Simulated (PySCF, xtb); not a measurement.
Acid–base and redox partners of C1CCO1. All species are isolated molecules in the gas phase. Strings in code marks are SMILES.

Quantity: proton affinity at 298 K, in kcal/mol. Enthalpy corrections at 298 K come from GFN2-xTB frequencies (xtb).

Level 1: PBE-D3(BJ)/def2-TZVP // B3LYP-D3(BJ)/def2-TZVP (PySCF)
Level 2: B3LYP/6-31G* // B3LYP-D3(BJ)/def2-TZVP (PySCF)
Level 3: BP86/6-31G* // B3LYP-D3(BJ)/def2-TZVP (PySCF)
Level 4: PBE/6-31G* // B3LYP-D3(BJ)/def2-TZVP (PySCF)

```
species                           level 2  level 3  level 4
--------------------------------  -------  -------  -------
proton added at O3: `C1C[OH+]C1`    197.5    196.4    195.3
```

What does level 1 give for each?


- proton added at O3: `C1C[OH+]C1`: 194.6
